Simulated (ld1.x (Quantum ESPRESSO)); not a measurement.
# Pseudopotential generation for technetium: TM, LDA (PZ), scalar-relativistic.

```
Element                 : Tc
Generator               : ld1.x (Quantum ESPRESSO) 7.5
Type                    : norm-conserving Troullier–Martins (Kleinman–Bylander form)
Functional              : LDA (PZ)
Relativity              : scalar-relativistic
Frozen core             : [Kr]
Valence charge          : 7
Reference configuration : 4d5 5s2 5p0
Partial waves           : 5p (bound, empty): rc 3.15 bohr; 4d (bound): rc 1.45 bohr; 4f channel at 0.1 Ry: rc 3.40 bohr; 5s (bound): rc 2.80 bohr
Local potential         : the s channel
Core correction         : a·sin(br)/r model core inside 1.05 bohr
```

**Question.** Estimate the cutoffs (Ry, on a coarse ladder) from which the occupation-weighted sum of valence levels, in a spherical-Bessel basis at the reference potential, stays within 10 and 1 mRy of its value at 400 Ry.

**Answer.** 50 Ry and 60 Ry.

**Question.** Does the potential have ghost states?

**Answer.** No extra level below or beside the all-electron valence levels (p, d, f, s tested).

**Question.** Which valence shell sets the plane-wave cutoff?

**Answer.** 4d: its level needs 55 Ry to come within 1 mRy, against 15 Ry for 5s.

**Question.** Tests: 4d5 5s1 5p0; 4d5 5s0 5p0; 4d4 5s0 5p0; 4d3 5s0 5p0; 4d5 5s1.5 5p0; 4d5 5s0 5p2; 4d6 5s0 5p0. Which has the largest error in its energy relative to the reference configuration, and how large is it?

**Answer.** 4d3 5s0 5p0, with -984 meV (all-electron minus pseudo) on +94.79 eV.

Run time: the calculation behind this took 2.2 s (wall time) on one thread (processor not recorded).
